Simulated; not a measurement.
Born–Oppenheimer molecular dynamics of ClGeH5O3 (10 atoms, charge 0, multiplicity 1). It starts at the highest image of a converged band. Of that band: Neighbouring images differ by up to 1.3 eV, so the band resolves the path poorly. A vibrational analysis at the climbing image gives one clearly imaginary mode, 1054i cm⁻¹: a first-order saddle point.

Theory: RKS B3LYP-D4/def2-SVP.

```json
{
 "ensemble": "NVE (velocity Verlet)",
 "time step": "0.5 fs",
 "steps asked": "200",
 "starting velocities drawn for": "300 K",
 "seed": "3916"
}
```

First frame:

```xyz
10
Properties=species:S:1:pos:R:3
Ge 0.176 0.216 0.025
H 0.075 -0.121 1.788
O 1.661 -0.122 -0.856
H 1.593 -1.017 -1.226
O -0.988 1.436 -0.500
H -1.694 0.986 -0.991
O -0.662 -1.349 -0.266
H -1.354 -1.562 0.375
Cl 1.374 2.003 1.289
H 0.589 0.691 1.895
```

(1) What does the run give?

(2) What happens to the structure?

(3) How do temperature and energy run in time?

Answers

(1) All steps were run.

```
steps done                                               : 200
time covered                                             : 100 fs
mean temperature over the second half                    : 1460 K
spread of the potential energy over the second half      : 11.0 meV per atom
mean potential energy of the second half above the start : -119.9 meV per atom
```

The conserved energy stayed within 0.29 meV per atom of its start (net change 0.079 meV per atom), so the integration is sound. The kinetic energy rose, since the run started high on the potential surface and went downhill. It ends in pieces (ClH + GeH4O3), so much of that is their flight and rotation, not heat. A run of 0.1 ps of so small a system gives no equilibrium averages. The orbitals stay closed-shell, which can raise the energy where a bond breaks towards radicals; this wasn't checked here.

(2) Between its relaxed ends the band would form Ge1–Cl9, H2–H10 and break Ge1–H2, Cl9–H10. These pairs go: Ge1–Cl9 2.50 → 4.47 Å, H2–H10 0.97 → 5.06 Å, Ge1–H2 1.80 → 1.57 Å, Cl9–H10 1.64 → 1.41 Å. In the last frame they stand as before the step (other bonds may differ from the relaxed reactants and products). It ends as ClH + GeH4O3. Pairs count as bonded within 1.25 times the sum of covalent radii (0.12 Å more for H–H). The details hang on the random start.

(3) 
```csv
time (fs),T (K),potential energy less start (eV),conserved less start (meV/atom)
0,300,0.000,0.00
3,240,0.063,0.10
6,245,0.058,0.12
9,347,-0.049,-0.08
12,286,0.017,0.18
15,524,-0.232,-0.02
18,552,-0.260,0.09
21,893,-0.614,-0.14
24,855,-0.572,0.26
27,1036,-0.762,-0.11
30,915,-0.635,0.12
33,1216,-0.949,-0.12
36,1203,-0.932,0.18
39,1373,-1.110,-0.09
42,1258,-0.989,0.17
45,1465,-1.206,-0.16
48,1402,-1.140,0.05
51,1461,-1.200,0.03
54,1394,-1.130,0.14
57,1560,-1.305,-0.21
60,1462,-1.202,-0.04
63,1346,-1.080,0.11
66,1314,-1.048,0.05
69,1370,-1.107,-0.08
72,1435,-1.175,-0.09
75,1397,-1.134,0.09
78,1483,-1.224,-0.02
81,1409,-1.146,0.10
84,1507,-1.250,-0.16
87,1371,-1.107,0.09
90,1526,-1.268,-0.02
93,1512,-1.251,0.22
96,1750,-1.502,-0.22
99,1546,-1.287,0.14
```

The run took 5.9 min on 4 threads of Arm Neoverse V2 (shared host), peak memory 0.3 GiB.
